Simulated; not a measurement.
Consider the formal exchange of groups at the Se–C bond: `FC([SiH3])[SeH]` + `BBCl` → `ClBB[SeH]` + `FC[SiH3]`.

Gas-phase electronic energies from the program, PBE0-D4/def2-TZVP geometries. CCSD(T)/CBS is the MP2 limit (def2-TZVPP, def2-QZVPP) plus CCSD(T) − MP2 in def2-TZVPP, frozen cores. Functionals use def2-TZVPP. B3LYP here is the variant with VWN-RPA as its local correlation; programs differ in this. For Se outer-core shells are correlated without core-valence functions, which leaves a few kJ/mol of doubt a bond. Scalar relativity is left out up to krypton. One conformer a species, not always the lowest.

**Question.** Is it downhill or uphill in electronic energy at CCSD(T)/CBS, and by how much? (An estimate is asked.)

**Answer.** The program gave: Downhill: ΔE = -1.35 eV.

**Question.** What do these levels give: r2SCAN-D4, PBE0-D4, B3LYP-D4, ωB97M-V, B2PLYP, PBE0, B3LYP, HF/def2-TZVPP, CCSD(T)/def2-TZVPP, HF/CBS(def2), MP2/CBS(def2), CCSD/CBS(def2)? (Estimate.)

**Answer.** The calculation gave: r2SCAN-D4 -1.36, PBE0-D4 -1.37, B3LYP-D4 -1.32, ωB97M-V -1.30, B2PLYP -1.35, PBE0 -1.39, B3LYP -1.35, HF/def2-TZVPP -1.33, CCSD(T)/def2-TZVPP -1.36, HF/CBS(def2) -1.32, MP2/CBS(def2) -1.35, CCSD/CBS(def2) -1.34 eV.

Largest T1 diagnostic among the species: 0.014.

In def2-TZVPP, CCSD(T) changes the Hartree–Fock value by −0.03 eV (the triples alone add −0.00 eV) and MP2 changes it by −0.04 eV.

Wall times of runs on species here (6 to 9 atoms): PBE0-D4/def2-TZVPP single point (4 runs), 1.4 to 2.9 s each on 2 to 4 threads; B97M-V/def2-TZVPP single point (3 runs), 4.4 to 10 s each on 2 threads; MP2/def2-QZVPP single point (4 runs), 6 to 20 s each on 2 to 4 threads; PBE0-D4/def2-TZVP vibrational analysis (3 runs), 34 s to 1.7 min each on 2 threads. They ran on Arm Neoverse V1 or Arm Neoverse V2. The hosts were shared, and the program was a development build.
